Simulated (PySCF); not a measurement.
# AlAt and its ions

PBE; Al def2-SVPD, At def2-SVPD with ECP60; scalar-relativistic core potentials (PySCF 2.14). Neutral (UKS): singlet (closed shell), Re = 2.671 Å, ωe = 280 cm⁻¹, De = 3.76 eV, HOMO -5.82 eV, LUMO -2.69 eV.

AlAt⁺ (UKS): doublet (σ ↑), Re = 2.525 Å, ωe = 325 cm⁻¹. The energies at the minima are -504.76234 hartree for AlAt and -504.45001 for AlAt⁺.

(1) Work out the adiabatic ionisation energy, without and with harmonic zero-point energies (1 hartree = 27.2114 eV, 1 eV = 8065.5 cm⁻¹), and the change of the bond length.

AlAt⁻ (UKS): doublet (π ↑), Re = 2.922 Å, ωe = 179 cm⁻¹. The energies at the minima are -504.76234 hartree for AlAt and -504.78043 for AlAt⁻.

(2) Work out the adiabatic electron affinity, without and with harmonic zero-point energies (1 hartree = 27.2114 eV, 1 eV = 8065.5 cm⁻¹), and the change of the bond length.

Spin–orbit coupling is left out, which matters for elements this heavy, above all for dissociation energies. The highest Kohn–Sham level is positive in this anion. Much of that is self-interaction error, but it also means that the finite basis helps to hold the extra electron. States were picked by a PBE0 search and need not be the measured ground states.

## Answers

(1) At PBE: 0.31233 hartree = 8.499 eV between the minima; the zero-point term (325.0 − 280.0)/2 cm⁻¹ = +0.003 eV makes it 8.502 eV. Re changes by -14.6 pm against the neutral. Minus the HOMO energy is 5.82 eV, -2.68 eV from the value between the minima; self-interaction puts the Kohn–Sham level too high, less so with exact exchange. The electron leaves a σ orbital, and the shorter bond of the ion fits an antibonding orbital, or a change in how ionic the bond is.

(2) At PBE: 0.01809 hartree = 0.492 eV between the minima; the zero-point term (280.0 − 179.0)/2 cm⁻¹ = +0.006 eV makes it 0.499 eV. Re changes by +25.1 pm against the neutral. The electron enters a π orbital, and the longer bond of the ion fits an antibonding orbital, or a change in how ionic the bond is.
